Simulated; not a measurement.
Species: Rf III. Configuration: [Rn] 5f14 7s2. All-electron calculation, Dirac Kohn-Sham, BLYP, spin-unpolarised, spherical densities, point nucleus; speed of light set to 171.295 atomic units (1.25 times the physical value, a model run). Program: a radial shooting solver on a logarithmic mesh with Libxc functionals.

Normalised radial functions P(r) = r R(r) (large component), r in bohr:

r	6p1/2	5f7/2	7s1/2
0.0009066	0.0089	0.0000	0.0254
0.001055	0.0103	0.0000	0.0281
0.001239	0.0121	0.0000	0.0312
0.001442	0.0142	0.0000	0.0343
0.001692	0.0169	0.0000	0.0376
0.001986	0.0201	0.0000	0.0411
0.002312	0.0238	0.0000	0.0444
0.002713	0.0285	0.0000	0.0477
0.003183	0.0342	0.0000	0.0507
0.003706	0.0407	0.0000	0.0530
0.004349	0.0490	0.0000	0.0547
0.005104	0.0589	0.0000	0.0551
0.005942	0.0700	0.0000	0.0541
0.006973	0.0836	0.0001	0.0510
0.008117	0.0984	0.0001	0.0458
0.009526	0.1158	0.0002	0.0375
0.01118	0.1347	0.0004	0.0258
0.01301	0.1532	0.0007	0.0117
0.01527	0.1718	0.0013	-0.0062
0.01792	0.1873	0.0022	-0.0262
0.02086	0.1963	0.0038	-0.0458
0.02448	0.1960	0.0066	-0.0648
0.02873	0.1813	0.0112	-0.0787
0.03345	0.1502	0.0182	-0.0837
0.03925	0.0966	0.0300	-0.0769
0.04569	0.0262	0.0472	-0.0566
0.05362	-0.0632	0.0742	-0.0208
0.06293	-0.1564	0.1135	0.0255
0.07326	-0.2305	0.1650	0.0707
0.08597	-0.2702	0.2359	0.1066
0.1009	-0.2478	0.3232	0.1158
0.1174	-0.1582	0.4162	0.0900
0.1378	-0.0011	0.5133	0.0267
0.1604	0.1735	0.5871	-0.0533
0.1883	0.3243	0.6209	-0.1288
0.221	0.3741	0.5833	-0.1599
0.2572	0.2868	0.4622	-0.1252
0.3019	0.0611	0.2397	-0.0241
0.3542	-0.2300	-0.0637	0.1062
0.4124	-0.4599	-0.3901	0.2018
0.4839	-0.5415	-0.7194	0.2185
0.5679	-0.4004	-0.9758	0.1274
0.6611	-0.0862	-1.1130	-0.0334
0.7759	0.3328	-1.1347	-0.2153
0.9032	0.6972	-1.0556	-0.3311
1.06	0.9473	-0.9024	-0.3414
1.244	1.0188	-0.7161	-0.2249
1.448	0.9369	-0.5383	-0.0223
1.699	0.7485	-0.3718	0.2338
1.994	0.5244	-0.2384	0.4697
2.322	0.3307	-0.1449	0.6249
2.724	0.1773	-0.0784	0.6856
3.197	0.0813	-0.0381	0.6396
3.722	0.0328	-0.0170	0.5223
4.368	0.0103	-0.0063	0.3651
5.085	0.0028	-0.0021	0.2242
5.967	0.0005	-0.0005	0.1127
7.002	0.0001	-0.0001	0.0463
8.152	0.0000	0.0000	0.0162
9.566	0.0000	0.0000	0.0042

6p1/2: eigenvalue -58.377 eV, 4 radial nodes at r = 0.0480, 0.138, 0.313, 0.684 bohr, <r> = 1.37 bohr, 90 % of the charge inside 1.97 bohr. 5f7/2: eigenvalue -39.869 eV, 1 radial node at r = 0.343 bohr, <r> = 0.922 bohr, 90 % of the charge inside 1.44 bohr. 7s1/2: eigenvalue -18.819 eV, 6 radial nodes at r = 0.0145, 0.0578, 0.145, 0.311, 0.642, 1.47 bohr, <r> = 3.04 bohr, 90 % of the charge inside 4.32 bohr.

The calculation behind this took 0.29 s on one thread (processor not recorded).
